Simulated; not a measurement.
All-electron atom: Th29+ in [Kr] 4d10 4f14 5s1 (the NIST ground configuration).

All-electron calculation, Dirac Kohn-Sham, SOGGA, spin-unpolarised, spherical densities, finite nucleus; Fermi nuclear charge, rms radius 5.7848 fm. Program: a radial shooting solver on a logarithmic mesh with Libxc functionals.

Energy parts (eV):
| part | energy |
|---|---|
| total | -711362.85 |
| kinetic | 861560.33 |
| electron-nucleus | -1776393.98 |
| Hartree | 214941.40 |
| exchange-correlation | -11470.60 |

Orbitals (lengths in bohr, moments of r in powers of bohr; r(90%) holds 90 % of the orbital's charge):
\begin{tabular}{lrrrrrr}
orbital & occ. & eigenvalue (eV) & r(90%) & <r> & <r^2> & small-component weight \\ \hline
1s1/2 & 2 & -110460.0 & 0.0261 & 0.01411 & 0.0002789 & 1.21e-01 \\
2s1/2 & 2 & -21123.41 & 0.0923 & 0.05847 & 0.004119 & 2.84e-02 \\
2p1/2 & 2 & -20407.52 & 0.0801 & 0.04744 & 0.002847 & 2.86e-02 \\
2p3/2 & 4 & -16973.17 & 0.0933 & 0.05739 & 0.004013 & 2.44e-02 \\
3s1/2 & 2 & -5878.669 & 0.224 & 0.1519 & 0.02657 & 9.74e-03 \\
3p1/2 & 2 & -5549.247 & 0.216 & 0.1428 & 0.02389 & 9.70e-03 \\
3p3/2 & 4 & -4760.190 & 0.241 & 0.1607 & 0.03001 & 8.47e-03 \\
3d3/2 & 4 & -4227.709 & 0.216 & 0.1386 & 0.02255 & 8.36e-03 \\
3d5/2 & 6 & -4065.240 & 0.222 & 0.1440 & 0.02419 & 8.05e-03 \\
4s1/2 & 2 & -2042.613 & 0.471 & 0.3290 & 0.1222 & 3.55e-03 \\
4p1/2 & 2 & -1893.827 & 0.474 & 0.3271 & 0.1217 & 3.46e-03 \\
4p3/2 & 4 & -1685.938 & 0.521 & 0.3613 & 0.1481 & 3.00e-03 \\
4d3/2 & 4 & -1445.419 & 0.527 & 0.3569 & 0.1464 & 2.81e-03 \\
4d5/2 & 6 & -1406.207 & 0.541 & 0.3669 & 0.1545 & 2.70e-03 \\
4f5/2 & 6 & -1090.625 & 0.541 & 0.3519 & 0.1436 & 2.38e-03 \\
4f7/2 & 8 & -1080.231 & 0.547 & 0.3566 & 0.1473 & 2.34e-03 \\
5s1/2 & 1 & -969.5139 & 0.886 & 0.6358 & 0.4503 & 1.40e-03 \\
\end{tabular}

The highest occupied level is 5s1/2 at -969.51 eV. The density falls to 0.001 e/bohr^3 at r = 1.30 bohr.

Cost: the run behind this needed 0.15 s of wall time on one thread (processor not recorded).
